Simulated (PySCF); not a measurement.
C₆ coefficients of unlike pairs at UHF

Calculated with PySCF 2.14 from the dipole response of each species, C₆(A,B) = (3/π) ∫ α_A(iu) α_B(iu) du, in atomic units, from isotropic polarisabilities. For ions this is the dispersion term alone; charge-induced terms of lower order in 1/R come first.

| species | configuration | basis | relativity | α (bohr³) | C₆ (like pair) |
| --- | --- | --- | --- | --- | --- |
| Rn³⁺ | [Xe] 4f14 5d10 6s2 6p3 (4S) | aug-cc-pVQZ-PP with ECP60MDF (7s7p5d3f2g) | core potential | 11.14 | 78.95 |
| Au²⁺ | [Xe] 4f14 5d9 (2D) | aug-cc-pwCVTZ-PP with ECP60MDF (8s8p7d4f3g) | core potential | 8.053 | 51.76 |
| Cr²⁺ | [Ar] 3d4 (5D) | aug-cc-pVTZ-DK (8s7p5d3f2g) | spin-free X2C | 3.673 | 10.92 |
| Ir⁺ | [Xe] 4f14 5d7 6s1 (5F) | aug-cc-pVTZ-PP with ECP60MDF (6s6p5d3f2g) | core potential | 30.62 | 244.6 |

Question: Estimate C₆ for Cr²⁺ with Rn³⁺.

Answer: The integral gives 29.00. The combination rule 2 C_A C_B / (C_A α_B/α_A + C_B α_A/α_B) gives 29.16 and the geometric mean 29.37.

No spin-orbit coupling is included, so Rn³⁺, close to jj coupling, stand for model states.

The other pairs:

```tsv
pair	C₆
Ir⁺, Rn³⁺	132.2
Cr²⁺, Au²⁺	23.74
Ir⁺, Au²⁺	103.3
Au²⁺, Rn³⁺	63.45
Ir⁺, Cr²⁺	47.00
```
